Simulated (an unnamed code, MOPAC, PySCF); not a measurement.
Noncovalent pair: C2H2 (SMILES C#C) (first 4 atoms) with H4OSi (SMILES O[SiH3]); geometry from B3LYP-D3(BJ)/def2-TZVP.
(charge 0, multiplicity 1):
| atom | x (Å) | y (Å) | z (Å) |
|---|---|---|---|
| C | 0.1352 | 0.8027 | 0.5367 |
| C | 0.2253 | -0.3889 | 0.4559 |
| H | 0.0585 | 1.8612 | 0.6060 |
| H | 0.3089 | -1.4465 | 0.3811 |
| O | -1.0868 | -0.0823 | 3.4667 |
| Si | 0.2047 | -0.0289 | 4.4898 |
| H | -0.8974 | -0.0101 | 2.5232 |
| H | 1.1598 | -1.1372 | 4.2343 |
| H | -0.3431 | -0.1538 | 5.8559 |
| H | 0.9532 | 1.2485 | 4.3697 |

| level | interaction energy (meV) | minus MP2/CBS(aug-cc-pV(D+d)Z, aug-cc-pV(T+d)Z) + ΔCCSD(T)/aug-cc-pV(D+d)Z | cost |
|---|---|---|---|
| PM6 | -44.4 | 108.7 | - |
| PM7 | -65.0 | 88.1 | - |
| HF/6-31G* (no counterpoise) | -116.2 | 37.0 | - |
| PBE-D3(BJ)/def2-TZVPPD | -182.5 | -29.4 | ×1 |
| BLYP-D3(BJ)/def2-TZVPPD | -168.5 | -15.4 | ×1 |
| BLYP-D4/def2-TZVPPD | -163.1 | -10.0 | ×1 |
| revPBE-D4/def2-TZVPPD | -167.5 | -14.4 | ×1 |
| B3LYP/3-21G (no counterpoise) | -189.6 | -36.4 | - |
| M06-2X/6-31G* (no counterpoise) | -215.4 | -62.3 | - |
| M06-2X/def2-TZVPPD | -159.8 | -6.7 | - |
| wB97X-V/def2-TZVPPD | -157.7 | -4.6 | ×3 |
| SCS-MP2/aug-cc-pV(T+d)Z | -125.1 | 28.0 | - |
| CCSD(T)/aug-cc-pV(D+d)Z | -119.7 | 33.4 | ×9 |
| MP2/CBS(aug-cc-pV(D+d)Z, aug-cc-pV(T+d)Z) + ΔCCSD(T)/aug-cc-pV(D+d)Z | -153.1 | 0.0 | ×10 |

 The comparison column counts from a level with limits of its own.

The rows run from -215.4 (M06-2X/6-31G* (no counterpoise)) to -44.4 meV (PM6).

Monomers are frozen at their geometry in the pair; levels with a basis set take the counterpoise correction. Rows marked so take none.

Correlated levels freeze the cores. CBS(a, b) extrapolates the correlation energy as X⁻³ and adds the Hartree–Fock energy of set b. Rows in 3-21G, 6-31G* carry no dispersion term and start afresh at each structure (6-31G* with six Cartesian d functions). The state reached by PM6, PM7 isn't checked; PM7 holds dispersion and hydrogen-bond terms.

Codes used: unnamed code (Gaussian orbitals); MOPAC for PM6, PM7 (differences of heats of formation); PySCF for 3-21G rows, 6-31G* rows, M06-2X, the dispersion terms. Values without a source in brackets are computed.

Costs are rough ratios of core time to PBE/def2-TZVPPD (about 7 s over the structures, on one shared machine); a dash marks a level with no comparable run of its own.

The unnamed code is a first-principles code.
